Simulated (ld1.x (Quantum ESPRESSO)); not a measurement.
**PBE TM dataset for Lr (Z = 103), fully relativistic all-electron reference.**

| Item | Value |
| --- | --- |
| Element | Lr (Z = 103) |
| Generator | ld1.x (Quantum ESPRESSO) 7.5 |
| Type | norm-conserving Troullier–Martins (Kleinman–Bylander form) |
| Functional | PBE |
| Relativity | fully relativistic |
| Frozen core | [Xe] 4f14 5d10 |
| Valence charge | 25 |
| Reference configuration | 5f14 6s2 6p6 6d0 7s2 7p1 |
| Partial waves | 6s (bound): rc 2.05 bohr; 6p (bound): rc 1.40 bohr; 5f (bound): rc 1.20 bohr; 6d (bound, empty): rc 0.80 bohr |
| Local potential | the d channel |
| Core correction | none |

Open shells are filled in proportion to 2j + 1 (rel_dist='average').

Occupied shells without a wave of their own: 7p, 7s. They enter only through the test configuration that unscreens the potential.

All-electron outer shells of the reference configuration (PBE, scalar-relativistic, ld1.x):

```json
{"shell": "5p", "level (eV)": "-321.88", "outermost node (bohr)": "0.34", "outermost maximum (bohr)": "0.58"}
{"shell": "5d", "level (eV)": "-160.60", "outermost node (bohr)": "0.36", "outermost maximum (bohr)": "0.64"}
{"shell": "6s", "level (eV)": "-73.69", "outermost node (bohr)": "0.62", "outermost maximum (bohr)": "1.07"}
{"shell": "6p", "level (eV)": "-32.35", "outermost node (bohr)": "0.72", "outermost maximum (bohr)": "1.32"}
{"shell": "5f", "level (eV)": "-14.33", "outermost node (bohr)": "0.35", "outermost maximum (bohr)": "0.76"}
{"shell": "7s", "level (eV)": "-6.57", "outermost node (bohr)": "1.40", "outermost maximum (bohr)": "2.83"}
{"shell": "6d", "level (eV)": "-2.95", "outermost node (bohr)": "0.86", "outermost maximum (bohr)": "2.02"}
{"shell": "7p", "level (eV)": "-1.90", "outermost node (bohr)": "1.84", "outermost maximum (bohr)": "4.27"}
```

Problem. Is a potential produced?

Solution. No. ld1.x (Quantum ESPRESSO) 7.5 stopped with "run_pseudo: Errors in PS-KS equation": the pseudo-atom solver did not find the valence states with the expected number of nodes, which is the usual sign of a ghost state. The 6d radius of 0.80 bohr lies inside the outermost node of the all-electron wave at 0.86 bohr. Before that it printed "Warning: n=3, l=1 expected 1 nodes, found 0".

The calculation behind this lasted 4.4 s of wall time on one thread (processor not recorded).
